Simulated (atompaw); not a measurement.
**Plane-wave convergence, PAW (atompaw) potential for Ag**

Ag, PAW, made with atompaw 4.2.0.5 (PBE, scalar-relativistic). Core [Ar] 3d10, reference 4s2 4p6 4d10 5s1 5p0. Waves: 4s (bound): rc 1.65 bohr; 5s (bound): rc 1.95 bohr; 4p (bound): rc 1.40 bohr; 5p (bound, empty): rc 1.95 bohr; 4d (bound): rc 1.45 bohr; 4d channel at -0.2 Ry: rc 1.95 bohr. Local part: bessel scheme, radius 1.85 bohr. Core correction: smooth core density matched at 1.30 bohr. Augmentation charge: gaussian compensation charge, radius 1.80 bohr; PAW radius 1.95 bohr; waves and projectors: custom rrkj gramschmidtortho.

The pseudo-atom Hamiltonian at the reference potential is diagonalised in spherical Bessel functions j_l(qr) that vanish at 20 bohr, with q² up to the cutoff. All-electron valence levels (Ry): 4s -6.9862, 5s -0.3238, 4p -4.3046, 5p -0.0541, 4d -0.5471.

Problem. How do the lowest levels (Ry) of each channel move with the cutoff, and are there ghosts?

Solution.

| cutoff (Ry) | s #1 | s #2 | p #1 | p #2 | d #1 | f #1 | Σ f·Δε (mRy) |
| --- | --- | --- | --- | --- | --- | --- | --- |
| 8 | -6.0089 | -0.3198 | -3.8769 | -0.0159 | -0.1658 | 0.1105 | 8337.3 |
| 15 | -6.9330 | -0.3235 | -4.1368 | -0.0229 | -0.4425 | 0.1105 | 2158.5 |
| 25 | -6.9851 | -0.3237 | -4.2237 | -0.0377 | -0.5137 | 0.1105 | 820.8 |
| 40 | -6.9861 | -0.3238 | -4.3022 | -0.0535 | -0.5395 | 0.1105 | 89.3 |
| 50 | -6.9861 | -0.3238 | -4.3036 | -0.0538 | -0.5461 | 0.1105 | 15.3 |
| 70 | -6.9862 | -0.3238 | -4.3043 | -0.0540 | -0.5466 | 0.1105 | 6.0 |
| 100 | -6.9862 | -0.3238 | -4.3045 | -0.0540 | -0.5470 | 0.1105 | 1.2 |
| 140 | -6.9862 | -0.3238 | -4.3045 | -0.0540 | -0.5470 | 0.1105 | 0.3 |
| 400 | -6.9862 | -0.3238 | -4.3046 | -0.0540 | -0.5470 | 0.1105 | 0.0 |

Result: no extra level below or beside the all-electron valence levels (s, p, d, f tested); 10 mRy is reached at 70 Ry and 1 mRy at 110 Ry.

The atompaw run behind this took 3.3 s (wall time) on one thread (processor not recorded).
